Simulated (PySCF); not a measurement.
An unknown gives this computed stick spectrum. Computed, not measured: TDDFT CAM-B3LYP/def2-SVPD, vertical, gas phase, core orbitals frozen in the response in PySCF 2.14.0, density-fitted response routines. Geometries: PBE0-D3(BJ)/def2-SVP, one conformer each. Atoms past krypton carry core potentials; spin–orbit coupling is left out.

```tsv
state	E (eV)	f	main configurations (H = HOMO, L = LUMO)
S1	2.10	0.0000	H→L (95%)
S2	3.36	0.054	H-1→L (98%)
S3	3.45	0.0000	H-2→L (90%)
S4	5.78	0.0006	H→L+1 (78%), H-5→L (14%)
S5	6.04	0.095	H-3→L (82%), H-1→L+2 (17%)
S6	6.20	0.0000	H→L+2 (85%)
S7	6.43	0.0002	H-5→L (80%), H→L+1 (16%)
S8	6.67	0.0000	H-6→L (81%), H-2→L+1 (11%)
S9	6.81	0.160	H-1→L+1 (81%), H-4→L (16%)
S10	7.08	0.0054	H-4→L (80%), H-1→L+1 (16%)
```

**Question.** Which structure fits?
A. `C1C=CC(C(=O)C=1)=O`
B. `COC(OC)(OC)OC`
C. `CC[O][In]([CH2]C)[CH2]C`
D. `FC(OCC)(F)F`

**Answer.** A. Its S1, at 2.10 eV, is the lowest among the candidates; the nearest of the others has S1 at 4.67 eV. S1 is HOMO→LUMO (95%). Löwdin shares by element: HOMO oxygen 58%, carbon 25% or more (atoms not listed hold the other 17%); LUMO oxygen 31%, carbon 24% or more (atoms not listed hold the other 45%). At the same level the other candidates give, for their lowest levels:
- `COC(OC)(OC)OC`: 8.03 eV (f 0.009 summed over 2 states); 8.11 eV (f 0.000); 8.30 eV (f 0.022); 8.76 eV (f 0.051); 8.77 eV (f 0.004); T1 7.91 eV; HOMO -9.52, LUMO 1.33 eV
- `CCOC(F)(F)F`: 8.88 eV (f 0.002); 9.73 eV (f 0.000); 9.94 eV (f 0.057); 10.11 eV (f 0.049); 10.19 eV (f 0.009); T1 8.67 eV; HOMO -10.81, LUMO 1.20 eV
- `CC[O][In]([CH2]C)[CH2]C`: 4.67 eV (f 0.001); 5.16 eV (f 0.004); 5.35 eV (f 0.032); 5.69 eV (f 0.122); 5.82 eV (f 0.046); T1 4.46 eV; HOMO -8.06, LUMO -0.12 eV
Triplets come from the Tamm–Dancoff approximation.

Time and hardware: 4 timed runs behind this (TDDFT CAM-B3LYP/def2-SVPD; inputs of 12 to 23 atoms) took 87 s to 6.3 min of wall time each, on one thread of AMD EPYC or Intel Xeon Platinum 8488C (where recorded). Some hosts were shared with other jobs, which can slow a run.
